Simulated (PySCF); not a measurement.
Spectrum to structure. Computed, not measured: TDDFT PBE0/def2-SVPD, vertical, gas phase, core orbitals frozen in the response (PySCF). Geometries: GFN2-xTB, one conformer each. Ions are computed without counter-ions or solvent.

```tsv
state	ν̃ (cm⁻¹)	f	main configurations (H = HOMO, L = LUMO)
S1	34190	0.033	H→L (99%)
S2	50190	0.150	H-1→L (91%)
S3	56160	0.023	H-3→L (73%), H-2→L (23%)
S4	58180	0.142	H-2→L (59%), H-3→L (21%), H→L+1 (10%)
S5	61340	0.062	H→L+2 (70%), H→L+1 (25%)
S6	63210	0.213	H→L+1 (53%), H→L+2 (22%)
```

Triplets computed (Tamm–Dancoff): 3.81, 4.53 eV.

Orbital energies (eV): HOMO-3 -15.15, HOMO-2 -14.58, HOMO-1 -13.75, HOMO -11.94, LUMO -6.56, LUMO+1 -3.85, LUMO+2 -3.37.

Problem. Which structure fits? All have the formula [C6H12N]+.
A. `C(CC=[N+](C)C)=C`
B. `C=C[C@H]1CCC[NH2+]1`
C. `CC(C)CC#[N+]C`
D. `CCCCC#[N+]C`

Solution. A. Its S1, at 4.24 eV, is the lowest among the candidates; the nearest of the others has S1 at 6.44 eV. S1 is HOMO→LUMO (99%). Löwdin shares by element: HOMO carbon 83% or more (atoms not listed hold the other 17%); LUMO carbon 46% or more, nitrogen 28%, hydrogen 5% or more (atoms not listed hold the other 20%). At the same level the other candidates give, for their lowest levels:
- `C=C[C@H]1CCC[NH2+]1`: 6.68 eV (f 0.014); 7.50 eV (f 0.149); 7.93 eV (f 0.238); 8.25 eV (f 0.004); 8.30 eV (f 0.001); T1 4.55 eV; HOMO -12.11, LUMO -4.32 eV
- `C[N+]#CCC(C)C`: 6.72 eV (f 0.000); 6.77 eV (f 0.005); 6.82 eV (f 0.008); 6.95 eV (f 0.006); 6.99 eV (f 0.015); T1 6.01 eV; HOMO -13.59, LUMO -5.66 eV
- `CCCCC#[N+]C`: 6.44 eV (f 0.002); 6.57 eV (f 0.036); 6.68 eV (f 0.042); 6.71 eV (f 0.013); 6.75 eV (f 0.087); T1 5.98 eV; HOMO -13.08, LUMO -5.64 eV

The values belong to the conformer `[CH2:1]=[CH:2][CH2:3][CH:4]=[N+:5]([CH3:6])[CH3:7]`: C1–C2–C3–C4 -122°, C2–C3–C4–N5 84°.

Cost: 4 timed runs behind this (TDDFT PBE0/def2-SVPD; inputs of 19 atoms) needed 35 s to 1.7 min of wall time each, on one thread of Arm Neoverse V1 or Arm Neoverse V2 (where recorded). Some hosts were shared, so the times are rough.
